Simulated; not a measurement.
A set of 12 reactions (silylene extrusion), with CCSD(T)/CBS values in kJ/mol:

```csv
reaction,ΔE
`CS[SiH](C)S` → `CSS` + `C[SiH]`,393.3
`CO[SiH3]` → H₂ + `CO[SiH]`,196.1
`CC#C[SiH2]Cl` → `C#CC` + `[SiH]Cl`,238.5
`N[SiH2]C1O[SiH2]1` → `NC1O[SiH2]1` + `[SiH2]`,332.7
`CC[Si](N)(O)Cl` → `CCCl` + `N[Si]O`,307.4
`N[Si](N)(N)O` → `N[Si]N` + `NO`,547.7
`C=[N][SbH][SiH2]O` → `C=[N][SbH2]` + `O[SiH]`,206.1
`C[SiH](N)O` → CH₃NH₂ + `O[SiH]`,341.9
`CN[SiH](S)Cl` → CH₃NH₂ + `S[Si]Cl`,206.3
`C[SiH](F)Cl` → `CCl` + `F[SiH]`,390.3
`C[Si](N)(O)[SiH3]` → `C[SiH3]` + `N[Si]O`,131.0
`O=CB[SiH2]F` → `BC=O` + `F[SiH]`,189.9
```

Isolated molecules relaxed with PBE0-D4/def2-TZVP; ΔE leaves out vibrations. CCSD(T)/CBS adds triple-zeta CCSD(T) − MP2 to the extrapolated MP2 energy (def2 sets, frozen cores). This one scheme is used for every species. Functionals use def2-TZVPP. B3LYP here is the variant with VWN-RPA as its local correlation; programs differ in this. Elements past krypton have def2 core potentials. For Sb outer-core shells are correlated without core-valence functions, which leaves a few kJ/mol of doubt a bond. One conformer a species, not always the lowest. Close contacts that the SMILES don't draw, and that count in the energies: B···O 1.95 Å in `O=CB[SiH2]F`.

Q: Give the mean, mean absolute and largest difference (level minus CCSD(T)/CBS, kJ/mol) for: PBE-D4, PBE0-D4, B3LYP-D4, ωB97M-V, B2PLYP, PBE, B3LYP, HF/def2-TZVPP, SCS-MP2/def2-TZVPP, CCSD/def2-TZVPP, HF/def2-QZVPP, MP2/def2-QZVPP, SCS-MP2/def2-QZVPP, CCSD/CBS(def2). (An estimate is asked.)

A: Computed: 
| level | mean | mean absolute | largest |
| --- | --- | --- | --- |
| PBE-D4 | -10.7 | 12.7 | -44.6 |
| PBE0-D4 | 5.7 | 8.1 | 16.7 |
| B3LYP-D4 | -11.0 | 11.0 | -23.2 |
| ωB97M-V | -8.9 | 8.9 | -14.9 |
| B2PLYP | -11.0 | 11.0 | -16.0 |
| PBE | -20.6 | 20.9 | -55.6 |
| B3LYP | -26.8 | 26.8 | -40.7 |
| HF/def2-TZVPP | -12.0 | 15.4 | -25.1 |
| SCS-MP2/def2-TZVPP | -0.2 | 3.6 | -8.0 |
| CCSD/def2-TZVPP | -8.3 | 8.4 | -14.9 |
| HF/def2-QZVPP | -11.8 | 15.6 | -25.9 |
| MP2/def2-QZVPP | 16.9 | 16.9 | 26.0 |
| SCS-MP2/def2-QZVPP | 4.2 | 5.1 | 9.9 |
| CCSD/CBS(def2) | -1.5 | 2.7 | -5.0 |

The largest T1 diagnostic in the set is 0.021, for `BC=O` (customary mark 0.02).

CCSD(T)/CBS is a level of theory with its own doubt, and the functionals carry their triple-zeta basis error, so these figures describe this set and don't rank the functionals.

Wall-clock times of runs on species here (2 to 14 atoms): PBE-D4/def2-TZVPP single point (32 runs), 0.1 to 7.5 s each on 2 to 4 threads, plus one NVIDIA H100 GPU for one of the runs; B97M-V/def2-TZVPP single point (28 runs), 0.15 to 20 s each on 2 to 4 threads; CCSD(T)/def2-TZVPP single point (32 runs), 0.1 s to 5.8 min each on 2 to 4 threads, plus one NVIDIA H100 GPU for 2 of the runs; PBE0-D4/def2-TZVP vibrational analysis (28 runs), 0.15 s to 10 min each on 2 to 4 threads, plus one NVIDIA H100 GPU for one of the runs. They ran on various AMD EPYC and Arm Neoverse processors (where recorded). Some hosts and some GPUs were shared, and the program was a development build.
